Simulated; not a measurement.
Consider the redistribution: `O[SiH2]C[AsH2]` + `C[SiH2]C(F)Cl` → `O[SiH2]C(F)Cl` + `C[SiH2]C[AsH2]`.

Computed with an electronic-structure code on PBE0-D4/def2-TZVP structures; ΔE is electronic, products minus reactants. CCSD(T)/CBS adds triple-zeta CCSD(T) − MP2 to the extrapolated MP2 energy (def2 sets, frozen cores). DFT in def2-TZVPP. B3LYP here is the variant with VWN-RPA as its local correlation; programs differ in this. For As outer-core shells are correlated without core-valence functions, which leaves a few kJ/mol of doubt a bond. Scalar relativity is left out up to krypton. Each species was taken in one conformer, which may not be the lowest.

`O[SiH2]C[AsH2]`:

Z-matrix (Å, degrees):
```
Si
C 1 1.861
O 1 1.652 2 114.1
H 1 1.491 2 107.7 3 -122.9
H 1 1.482 2 109.2 3 117.4
As 2 1.981 1 111.8 3 -176.1
H 2 1.093 1 111.7 3 -56.4
H 2 1.093 1 112.2 3 64.2
H 3 0.957 1 117.9 2 -74.9
H 6 1.526 2 95.8 1 47.8
H 6 1.527 2 95.9 1 -44.3
```

`C[SiH2]C(F)Cl`:

Cartesian coordinates in Å:
```
C 1.078 -0.324 -1.102
Si 0.504 -0.003 0.638
C -1.365 0.398 0.632
F -1.617 1.508 -0.134
Cl -2.267 -0.986 -0.042
H 0.556 -1.184 -1.527
H 2.151 -0.526 -1.121
H 0.882 0.545 -1.733
H 1.188 1.175 1.236
H 0.680 -1.176 1.531
H -1.792 0.574 1.622
```

`O[SiH2]C(F)Cl`:

Z-matrix (Å, degrees):
```
Si
C 1 1.908
O 1 1.639 2 109.5
H 1 1.480 2 109.4 3 -116.5
H 1 1.483 2 105.7 3 122.9
Cl 2 1.790 1 107.3 3 -56.5
F 2 1.367 1 111.0 3 -175.8
H 2 1.092 1 115.3 3 60.8
H 3 0.959 1 117.0 2 58.9
```

`C[SiH2]C[AsH2]`:

Z-matrix (Å, degrees):
```
C
Si 1 1.870
H 1 1.093 2 110.8
H 1 1.093 2 111.2 3 120.1
H 1 1.092 2 110.7 3 -119.8
C 2 1.874 1 111.6 3 -59.6
H 2 1.491 1 109.9 3 179.8
H 2 1.491 1 109.8 3 61.5
As 6 1.979 2 112.6 1 -55.4
H 6 1.094 2 109.4 1 62.9
H 6 1.091 2 109.9 1 -178.7
H 9 1.524 6 96.5 2 -156.0
H 9 1.525 6 95.7 2 -63.3
```

(1) Is it downhill or uphill in electronic energy at CCSD(T)/CBS, and by how much? (An estimate is asked.)

(2) What do these levels give: PBE-D4, r2SCAN-D4, PBE0-D4, B3LYP-D4, ωB97X-V, r2SCAN, HF/def2-TZVPP, SCS-MP2/def2-TZVPP, HF/def2-QZVPP, MP2/def2-QZVPP, MP2/CBS(def2), CCSD/CBS(def2)? (An estimate is asked.)

Largest T1 diagnostic among the species: 0.011.

Answers

(1) Computed: Uphill: ΔE = +0.07 eV.

(2) The program gave: PBE-D4 0.09, r2SCAN-D4 0.08, PBE0-D4 0.08, B3LYP-D4 0.07, ωB97X-V 0.07, r2SCAN 0.08, HF/def2-TZVPP 0.04, SCS-MP2/def2-TZVPP 0.06, HF/def2-QZVPP 0.04, MP2/def2-QZVPP 0.07, MP2/CBS(def2) 0.08, CCSD/CBS(def2) 0.07 eV.

Wall-clock times of runs on species here (9 to 13 atoms): PBE-D4/def2-TZVPP single point (4 runs), 2.1 to 2.6 s each; PBE0-D4/def2-TZVPP single point (4 runs), 2.6 to 3.4 s each; r2SCAN-D4/def2-TZVPP single point (4 runs), 4.4 to 5 s each; wB97X-V/def2-TZVPP single point (4 runs), 6.5 to 9 s each; PBE0-D4/def2-TZVP relaxation (4 runs), 21 to 48 s each; CCSD(T)/def2-TZVPP single point (4 runs), 1.9 to 4 min each. They ran on 4 threads of Arm Neoverse V1 or Arm Neoverse V2. The hosts were shared, and the program was a development build.
